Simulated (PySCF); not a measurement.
# Towards the basis-set limit for AtI

State: ¹Σ⁺, singlet, closed shell. De refers to At + I. RHF-based CCSD(T) in PySCF 2.14 with At cc-pVTZ-PP with ECP60, I cc-pVTZ-PP with ECP28 and At cc-pVQZ-PP with ECP60, I cc-pVQZ-PP with ECP28 (frozen core orbitals: 18; scalar-relativistic core potentials). Correlation energies are extrapolated as n⁻³ (n = 3, 4), Hartree–Fock as (n+1)·exp(−9√n).

```csv
Level,Re (Å),ωe (cm⁻¹),ωexe (cm⁻¹),αe (cm⁻¹),De (eV)
CCSD(T)/TZ,2.7944,184.5,0.417,6.9e-05,1.661
CCSD(T)/QZ,2.7778,188.5,0.404,6.75e-05,1.815
HF/CBS,2.7528,203.0,0.300,5.61e-05,0.553
MP2/CBS,2.7503,200.2,0.350,6.13e-05,2.005
CCSD/CBS,2.7617,195.5,0.366,6.33e-05,1.749
CCSD(T)/CBS,2.7696,191.1,0.400,6.68e-05,1.914
```

Question: How much is left between CCSD(T)/QZ and the basis-set limit, and how much do the triples give at the limit?

Answer: CCSD(T)/CBS less CCSD(T)/QZ: -8.2 mÅ in Re, +2.6 cm⁻¹ in ωe and +0.099 eV in De. CCSD(T)/CBS less CCSD/CBS: +7.9 mÅ in Re, -4.4 cm⁻¹ in ωe and +0.165 eV in De.

The T1 diagnostic is 0.009. The open-shell atoms are computed with UHF. Spin–orbit coupling, excitations beyond (T) and corrections to the Born–Oppenheimer picture are left out, and spin–orbit coupling matters for open p, d or f shells this heavy.

The whole job (state search and all basis sets along the bond) took about 3.2 min on 4 threads of Arm Neoverse V1 (shared host), peak memory 3.7 GiB.
